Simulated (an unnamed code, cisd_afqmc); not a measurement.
Species: B, charge 0, doublet.

Total energies in aug-cc-pVDZ, 3 correlated electrons, 1 frozen orbitals. Radicals and triplets start from unrestricted determinants; spin-orbit coupling is neglected. Correlated methods leave the cores frozen. No relativity. AFQMC/CISD: phaseless, guided by CISD from CCSD amplitudes; bars are statistical, one sigma, rounded up to 0.1 mEh (here from 0.03 mEh, so the difference from full CI is more than noise). Outlying blocks are dropped, and bars are widened where a walk drifts. Over all cases where full CI ran beside it in this data, AFQMC minus full CI had a median of +0.1 mEh and passed +0.4 mEh in a tenth of the cases. Full CI freezes restricted core orbitals and the other rows unrestricted ones, which leaves a small offset even where coupled cluster is exact.

| method | program | energy (Eh) | error against FCI (mEh) |
|---|---|---|---|
| HF | unnamed code | -24.53057 | 60.92 |
| MP2 | unnamed code | -24.56764 | 23.85 |
| CCSD | unnamed code | -24.59019 | 1.30 |
| CCSD(T) | unnamed code | -24.59110 | 0.39 |
| CCSDT | unnamed code | -24.59150 | -0.01 |
| AFQMC/CISD | cisd_afqmc | -24.5914 ± 0.0001 | 0.1 ± 0.1 |
| FCI | unnamed code | -24.59149 | 0.00 |

The unnamed code is an electronic-structure program.
